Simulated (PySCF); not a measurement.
## Finite-field polarisability of Fe+ (iron, charge +1)

[Ar] 3d6 4s1, high-spin 6D determinant. Calculation: PySCF 2.14, in aug-cc-pVDZ-DK; scalar relativity by spin-free X2C-1e. Frozen: [Ar]. Energy changes in a uniform field (μhartree):

```csv
axis,F (au),HF,MP2,CCSD,CCSD(T)
x,0.0025,-103.894,-90.961,-93.260,-92.975
x,0.005,-415.503,-363.869,-373.026,-371.888
z,0.0023,-97.936,-84.545,-86.142,-85.719
z,0.0046,-391.567,-338.143,-344.487,-342.802
```

By symmetry the remaining axis equals x.

**Question.** Derive α along x at CCSD(T) from the two fields.

**Answer.** With ΔE = −αF²/2 − γF⁴/24, α = −(16 ΔE(F) − ΔE(2F))/(6F²) = 29.75 bohr³.

**Question.** And the mean polarisability at each level?

**Answer.** The components xx, yy, zz at CCSD(T) are 29.75, 29.75, 32.41, the third axis being equal by symmetry to one of the two computed. Means: HF 34.51, MP2 30.06, CCSD 30.75, CCSD(T) 30.64 bohr³.

A double-zeta set is small for polarisabilities.
